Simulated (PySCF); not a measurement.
C2H10Ga2O2, singlet, geometry from GFN2-xTB (such geometries of metal compounds can be far from the true shape). Base run: DF-TPSS/def2-SVP run with PySCF.

Here is a job for PySCF.
```python
from pyscf import gto, scf, dft

mol = gto.Mole()
mol.atom = '''
    Ga    1.462777   -0.256891   -0.022862
    Ga   -1.467729    0.286402   -0.204175
    O     0.217631    1.252481    0.035270
    C     0.459174    2.637071    0.279719
    H     1.349725    2.746752    0.905953
    H     0.617188    3.166568   -0.664006
    H    -0.402555    3.071953    0.795050
    H     2.114698   -0.480519    1.359958
    H     2.228218   -0.292676   -1.362608
    O    -0.230896   -1.229889   -0.154595
    C    -0.492776   -2.631886   -0.123250
    H    -1.470697   -2.809697    0.334265
    H    -0.491921   -3.040316   -1.137712
    H     0.280252   -3.134184    0.466102
    H    -2.316579    0.341410    1.085653
    H    -2.030244    0.496666   -1.625967
'''
mol.basis = 'def2-svp'
mol.charge = 0
mol.spin = 0
mol.verbose = 3
mol.build()

mf = dft.RKS(mol)
mf.xc = 'tpss'
mf = mf.density_fit(auxbasis='def2-universal-jkfit')
mf.kernel()
mf.analyze()
```

Each row names what was changed in the base input (with any setting that the change needs).

| change | E (Eh) | HOMO (eV) | HOMO-LUMO gap (eV) | dipole (D) | core-seconds (rough) | outcome |
|---|---|---|---|---|---|---|
| base | -4081.81169 | -6.17 | 5.35 | 0.35 | 70 | converged |
| functional = b3lyp5 | (withheld) | (withheld) | (withheld) | 0.34 | 30 | converged |
| functional = b3lyp | -4081.88023 | -7.14 | 6.69 | 0.34 | 30 | converged |
| functional = bhandhlyp | (withheld) | (withheld) | (withheld) | 0.34 | 30 | converged |
| functional = wb97x_v | - | - | - | - | - | cut at the time limit |
| functional = pw6b95 | -4083.94631 | -7.48 | 7.28 | 0.34 | 40 | converged |
| functional = r2scan | -4081.63579 | -6.31 | 5.63 | 0.34 | 80 | converged |
| functional = m06l | -4081.63814 | -6.28 | 5.93 | 0.31 | 80 | converged |
| functional = m06 | -4081.54037 | -7.36 | 7.05 | 0.31 | 60 | converged |
| functional = pw91,pw91 | -4081.98100 | -6.02 | 4.91 | 0.34 | 60 | converged |
| functional = mn15 | (withheld) | (withheld) | (withheld) | 0.34 | 40 | converged |
| functional = lc_wpbe | -4081.15659 | -10.06 | 11.99 | 0.35 | 60 | converged |
| functional = pbe0 | -4081.00601 | -7.37 | 7.15 | 0.34 | 30 | converged |

Problem. Fill in the missing entries.

Solution. 
- functional = b3lyp5, E (Eh): -4081.49359
- functional = b3lyp5, HOMO (eV): -7.05
- functional = b3lyp5, HOMO-LUMO gap (eV): 6.68
- functional = bhandhlyp, E (Eh): -4081.59771
- functional = bhandhlyp, HOMO (eV): -8.68
- functional = bhandhlyp, HOMO-LUMO gap (eV): 9.24
- functional = mn15, E (Eh): -4082.05992
- functional = mn15, HOMO (eV): -8.08
- functional = mn15, HOMO-LUMO gap (eV): 8.24

Totals shift with the method and basis; they matter in differences.
